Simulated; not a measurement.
Question: The mean radii <r> (bohr) of the occupied orbitals of an atom or ion are listed with their occupations. Method: scalar-relativistic Kohn-Sham, PBEsol, spin-polarised, spherical densities, finite nucleus; Fermi nuclear charge, rms radius of each element as measured or else 0.836 A^(1/3) + 0.57 fm; computed with a radial shooting solver on a logarithmic mesh with Libxc functionals.

| orbital | occ. | <r> |
|---|---|---|
| 1s down | 1 | 0.01323 |
| 1s up | 1 | 0.01323 |
| 2s up | 1 | 0.05551 |
| 2s down | 1 | 0.05551 |
| 2p up | 3 | 0.05200 |
| 2p down | 3 | 0.05200 |
| 3s up | 1 | 0.1432 |
| 3s down | 1 | 0.1432 |
| 3p up | 3 | 0.1479 |
| 3p down | 3 | 0.1479 |
| 3d up | 5 | 0.1347 |
| 3d down | 5 | 0.1347 |
| 4s up | 1 | 0.3095 |
| 4s down | 1 | 0.3095 |
| 4p up | 3 | 0.3341 |
| 4p down | 3 | 0.3341 |
| 4d up | 5 | 0.3463 |
| 4d down | 5 | 0.3462 |
| 4f up | 7 | 0.3405 |
| 4f down | 7 | 0.3404 |
| 5s up | 1 | 0.6399 |
| 5s down | 1 | 0.6386 |
| 5p up | 3 | 0.7213 |
| 5p down | 3 | 0.7194 |
| 5d up | 5 | 0.8427 |
| 5d down | 5 | 0.8403 |
| 6s up | 1 | 1.395 |
| 6s down | 1 | 1.406 |
| 6p up | 3 | 1.701 |
| 6p down | 3 | 1.725 |
| 5f up | 5 | 1.281 |

Name the element and its charge. Open shells, if any, are filled with parallel spins first.

Answer: Z = 94, plutonium, charge +3: Pu3+ in [Rn] 5f5. The 1s radius gives Z: for a bare nucleus <r> = (2 gamma + 1)/(2Z) with gamma = sqrt(1 - (Z/c)^2), 0.01306 bohr for Z = 94, and screening makes it slightly larger (0.01323 here). The occupations add up to 91, and the charge is Z minus that.

The calculation behind this took 0.43 s (wall time) on one thread (processor not recorded).
